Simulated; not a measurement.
Q: All-electron atom: No83+ in [Ar] 3d1 (the NIST ground configuration). All-electron calculation, scalar-relativistic Kohn-Sham, PBEsol, spin-polarised, spherical densities, finite nucleus; open shells are filled with parallel spins first (spin-orbit coupling, left out, can overturn this in heavy ions); Fermi nuclear charge, rms radius 5.9 fm (estimated from 0.836 A^(1/3) + 0.57 fm). Program: a radial shooting solver on a logarithmic mesh with Libxc functionals. Some entries of the table are withheld. Estimate them.

orbital,occ.,eigenvalue (hartree),r(max) (bohr)
1s up,1,-5789.653,0.006635
1s down,1,-5789.647,0.006635
2s up,1,-1347.838,0.04074
2s down,1,-1347.553,0.04074
2p up,3,-1129.427,0.03597
2p down,3,-1129.166,0.03597
3s up,1,-524.2755,0.1132
3s down,1,-523.8729,0.1132
3p up,3,(1),0.1172
3p down,3,(2),0.1172
3d up,1,-424.6048,0.09471
3d down,0,-424.1237,0.09475
4s up,0,(3),0.2304
4s down,0,(4),0.2305
4p up,0,-248.1511,0.2427
4p down,0,-248.0110,0.2428

A: 
(1) 3p up eigenvalue (hartree): -462.5071
(2) 3p down eigenvalue (hartree): -462.1278
(3) 4s up eigenvalue (hartree): -272.5334
(4) 4s down eigenvalue (hartree): -272.3827

Timing: the calculation behind this needed 0.15 s of wall time on one thread (processor not recorded).
